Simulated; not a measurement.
The numbers below are computed, except where a source is named.
Task: Ionisation of Ac+, [Rn] 7s2, to Ac2+, [Rn] 7s1, under several functionals. Dirac Kohn-Sham, spin-unpolarised, spherical densities, point nucleus; a radial shooting solver on a logarithmic mesh with Libxc functionals. The NIST Atomic Spectra Database gives 11.75 eV (semi-empirical). Rank these functionals by the error of their Delta-SCF ionisation energy: OLYP; BP86; PW91; XLYP; AM05; exchange-only B88; B86b exchange with PBE correlation.

Result: From best to worst: XLYP 11.881 eV (+0.131); AM05 11.892 eV (+0.142); B86b exchange with PBE correlation 11.946 eV (+0.196); OLYP 11.540 eV (-0.210); PW91 11.963 eV (+0.213); BP86 12.110 eV (+0.360); exchange-only B88 11.256 eV (-0.494). Spin polarisation and multiplet splitting are left out, so open shells lie too high by an amount that depends on their filling.

Beside tabulated values, note that spin-unpolarised runs miss the spin-polarisation part of the exchange energy of open shells.

Time and hardware: 14 timed runs behind this took 0.27 to 0.29 s of wall time each (median 0.29 s), on one thread (processor not recorded).
